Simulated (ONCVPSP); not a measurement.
How hard is this At (Z = 85) ONCV potential?

```json
{
  "Element": "At",
  "Generator": "ONCVPSP 4.0.1",
  "Type": "optimised norm-conserving Vanderbilt (ONCV)",
  "Functional": "LDA (Perdew-Wang 92)",
  "Relativity": "scalar-relativistic",
  "Frozen core": "[Kr] 4d10 4f14",
  "Valence charge": "25",
  "Reference configuration": "5s2 5p6 5d10 6s2 6p5",
  "Partial waves": "5s+6s: rc 1.20 bohr, ncon 5, nbas 10, qcut 9.9 1/bohr, 2 projectors; 5p+6p: rc 1.30 bohr, ncon 4, nbas 8, qcut 10.5 1/bohr, 2 projectors; 5d: rc 1.70 bohr, ncon 4, nbas 8, qcut 10.7 1/bohr, 1 projector",
  "Local potential": "polynomial inside 1.05 bohr (lpopt 3, dvloc0 3 Ha)",
  "Core correction": "none"
}
```

Task: For each optimised wave give the share of its norm inside rc, the residual kinetic energy above qcut (Ha) and the cutoffs (Ha) for errors of 10, 1, 0.1 and 0.01 mHa per electron.

Result:

| wave | norm inside rc | residual KE | 10 mHa | 1 mHa | 0.1 mHa | 0.01 mHa |
| --- | --- | --- | --- | --- | --- | --- |
| 5s | 0.938 | 1.7e-04 | 36.3 | 43.4 | 64.3 | 202.1 |
| 6s | 0.091 | 1.2e-04 | 34.1 | 42.5 | 49.9 | 138.9 |
| 5p | 0.910 | 4.4e-06 | 30.1 | 40.5 | 47.4 | 53.2 |
| 6p | 0.050 | 4.5e-06 | 15.0 | 37.1 | 46.2 | 53.0 |
| 5d | 0.909 | 1.2e-08 | 25.9 | 32.8 | 38.9 | 44.1 |

The occupied waves need 43 Ha and 64 Ha for 1 and 0.1 mHa.

Cost: the ONCVPSP run behind this took 3.8 s of wall time on one thread (processor not recorded).
